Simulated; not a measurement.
Results of a calculation; reference values are marked as such.
Effect of the nuclear size on neutral hassium, [Rn] 5f14 6d6 7s2. Level of theory: Dirac Kohn-Sham, relativistic LDA (MacDonald-Vosko exchange, VWN5 correlation), spin-unpolarised, spherical densities, finite nucleus; open shells fill j = l - 1/2 first; Fermi nuclear charge, rms radius 5.97 fm (a radial shooting solver on a logarithmic mesh with Libxc functionals). The rms radius is varied about that value; shifts are against it.

| rms radius (fm) | total energy shift (eV) | density at nucleus (e/bohr^3) | 1s1/2 shift (meV) | 2s1/2 shift (meV) | 6s1/2 shift (meV) | 6p1/2 shift (meV) | 7s1/2 shift (meV) | 6d5/2 shift (meV) | 7p1/2 (empty) shift (meV) |
|---|---|---|---|---|---|---|---|---|---|
| 5.1432 | -451 | 2.726e+07 | -163000 | -33000 | -145 | -12.2 | -12.8 | 6.09 | 1.34 |
| 5.4833 | -266 | 2.583e+07 | -96200 | -19500 | -85.5 | -7.23 | -7.56 | 3.59 | 0.793 |
| 5.9666 | 0 | 2.406e+07 | 0.000 | 0.000 | 0.000 | 0.000 | 0.000 | 0.000 | 0.000 |
| 6.247 | 156 | 2.315e+07 | 56400 | 11400 | 50.1 | 4.26 | 4.42 | -2.11 | -0.464 |
| 7.0048 | 584 | 2.102e+07 | 211000 | 42600 | 187 | 16.0 | 16.5 | -7.87 | -1.73 |

Slopes of the eigenvalues against <r^2> in GHz/fm^2, as finite differences over the two radii next to the reference (eigenvalue slopes, not the field-shift constants of lines): 1s1/2 4120000, 2s1/2 833000, 6s1/2 3660, 6p1/2 310, 7s1/2 323, 6d5/2 -154, 7p1/2 (empty) -33.9.

Time and hardware: 5 timed runs behind this took 0.22 s of wall time each, on one thread (processor not recorded).
